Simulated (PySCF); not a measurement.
In(H)3(NH3) (H₆InN), SMILES N.[InH3] (of its parts, which are bonded in the computed structure), neutral, multiplicity 1.

Geometry optimised at PBE0-D3(BJ)/def2-TZVP. The def2 effective core potentials stand for the cores of In; spin–orbit coupling is left out.

Method: PySCF with TDDFT-B3LYP/def2-SVPD.

Vertical excitations; the highest root listed may be one member of a degenerate set. The molecule is in vacuum. State labels are in the subgroup Cs.

Problem. Give excitation energies, oscillator strengths and character. (An estimate is asked for; the answer gives what the named calculation found.)

Solution. 
```
state  symmetry  energy (eV)  λ (nm)      f                                              main pairs
-----  --------  -----------  ------  -----  ------------------------------------------------------
S1           A"         5.39     230  0.013                              HOMO→LUMO (degenerate set)
S2           A'         5.39     230  0.013                            HOMO−1→LUMO (degenerate set)
S3           A'         6.61     188  0.062                          HOMO−1→LUMO+1 (degenerate set)
S4           A"         6.61     188  0.062                            HOMO→LUMO+1 (degenerate set)
S5           A"         7.11     174  0.072                            HOMO→LUMO+2 (degenerate set)
S6           A'         7.11     174  0.072                          HOMO−1→LUMO+2 (degenerate set)
S7           A"         7.19     172  0.000                    HOMO−1→LUMO+3 48 %, HOMO→LUMO+4 48 %
S8           A'         7.31     170  0.186                                        HOMO−2→LUMO 95 %
S9           A'         7.43     167  0.008                    HOMO→LUMO+3 49 %, HOMO−1→LUMO+4 49 %
S10          A"         7.58     164  0.189  HOMO→LUMO+4 38 %, HOMO−1→LUMO+3 38 %, HOMO→LUMO+2 12 %
T1           A'         5.19     239      0                            HOMO−1→LUMO (degenerate set)
T2           A"         5.19     239      0                              HOMO→LUMO (degenerate set)
T3           A"         6.21     200      0                            HOMO→LUMO+2 (degenerate set)
T4           A'         6.21     200      0                          HOMO−1→LUMO+2 (degenerate set)
```
Triplets are in the Tamm–Dancoff approximation, which puts them higher than full response would, so one can lie above its singlet here.
